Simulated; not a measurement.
All-electron atom: Ta0.25- in [Xe] 4f14 6s2 5d(up 2.75, down 0.5) (fractional occupations, a model configuration). Calculated with a radial shooting solver on a logarithmic mesh with Libxc functionals: scalar-relativistic Kohn-Sham, PBE, spin-polarised, spherical densities, point nucleus.

Normalised radial functions P(r) = r R(r), r in bohr:

| r | 5p down | 4f up | 6s up |
|---|---|---|---|
| 0.003757 | 0.0144 | 0.0000 | 0.0442 |
| 0.005132 | 0.0239 | 0.0000 | 0.0506 |
| 0.007011 | 0.0392 | 0.0000 | 0.0547 |
| 0.009502 | 0.0622 | 0.0001 | 0.0538 |
| 0.01298 | 0.0965 | 0.0002 | 0.0446 |
| 0.01774 | 0.1427 | 0.0006 | 0.0235 |
| 0.02404 | 0.1946 | 0.0018 | -0.0095 |
| 0.03284 | 0.2389 | 0.0053 | -0.0505 |
| 0.04486 | 0.2416 | 0.0151 | -0.0821 |
| 0.0608 | 0.1624 | 0.0390 | -0.0781 |
| 0.08306 | -0.0238 | 0.0959 | -0.0186 |
| 0.1126 | -0.2490 | 0.2102 | 0.0735 |
| 0.1538 | -0.3509 | 0.4179 | 0.1235 |
| 0.2101 | -0.1412 | 0.7189 | 0.0445 |
| 0.2847 | 0.2865 | 1.0355 | -0.1156 |
| 0.389 | 0.5257 | 1.2468 | -0.1717 |
| 0.5314 | 0.1950 | 1.2231 | 0.0036 |
| 0.7202 | -0.4810 | 0.9920 | 0.2379 |
| 0.9839 | -0.9720 | 0.6650 | 0.2602 |
| 1.344 | -0.9401 | 0.3680 | -0.0169 |
| 1.822 | -0.5799 | 0.1680 | -0.3826 |
| 2.489 | -0.2306 | 0.0588 | -0.6027 |
| 3.373 | -0.0596 | 0.0157 | -0.5727 |
| 4.608 | -0.0083 | 0.0027 | -0.3720 |
| 6.295 | -0.0005 | 0.0003 | -0.1658 |
| 8.532 | 0.0000 | 0.0000 | -0.0498 |
| 11.66 | 0.0000 | 0.0000 | -0.0083 |

5p down: eigenvalue -36.738 eV, 3 radial nodes at r = 0.0804, 0.234, 0.584 bohr, <r> = 1.29 bohr, 90 % of the charge inside 1.90 bohr. 4f up: eigenvalue -22.621 eV, 0 radial nodes, <r> = 0.641 bohr, 90 % of the charge inside 1.08 bohr. 6s up: eigenvalue -4.255 eV, 5 radial nodes at r = 0.0222, 0.0886, 0.229, 0.529, 1.33 bohr, <r> = 3.34 bohr, 90 % of the charge inside 4.98 bohr.

Cost: the run behind this took 0.34 s of wall time on one thread (processor not recorded).
